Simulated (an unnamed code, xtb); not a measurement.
One start, two levels: [Cl5Si2]+ (intended: bonds 5 Cl–Si, 1 Si–Si), all coordinates scaled by 1.25.

```xyz
7

Cl     2.3657     1.5350    -2.2642
Si     0.2062     1.1570    -1.1725
Cl    -1.6514     2.6102    -1.8251
Si    -0.1642    -0.9731     0.9501
Cl     1.1998    -0.2015     2.8907
Cl    -2.6077    -1.0124     1.4511
Cl     0.6515    -3.1151    -0.0299
```
Charge +1, spin multiplicity 1.

With GFN2-xTB in xtb the first stationary point (very flat minimum (lowest mode 3i cm⁻¹; its symmetry is not resolved)) lies 132.1 kcal/mol below the start; the intended bonds are there; point group C1.

Problem. What does PBE0-D3(BJ)/def2-TZVP, restricted as run in the unnamed code give from the same start?

Solution. The same connectivity: the first stationary point (very flat minimum (lowest mode 2i cm⁻¹; its symmetry is not resolved)) lies 186.9 kcal/mol below the start; the intended bonds are there; point group C1.
Bonds (Å): Cl1–Si2 1.971, Si2–Cl3 1.970, Si2–Si4 2.382, Si4–Cl5 2.001, Si4–Cl6 1.995, Si4–Cl7 1.998; angles (°): Cl1–Si2–Cl3 115.8, Cl1–Si2–Si4 121.0, Cl3–Si2–Si4 123.2, Si2–Si4–Cl5 102.5, Si2–Si4–Cl6 105.5, Si2–Si4–Cl7 104.0, Cl5–Si4–Cl6 114.4, Cl5–Si4–Cl7 114.1, Cl6–Si4–Cl7 114.5.  Bonds are judged by distance (1.2 times the sum of covalent radii, 1.32 for bridging hydrogen, 1.5 where pieces are held stiffly; atoms across a flat four-ring of two O, N, S or halogen bridges, and doubly bridged s-block atoms, are not joined).
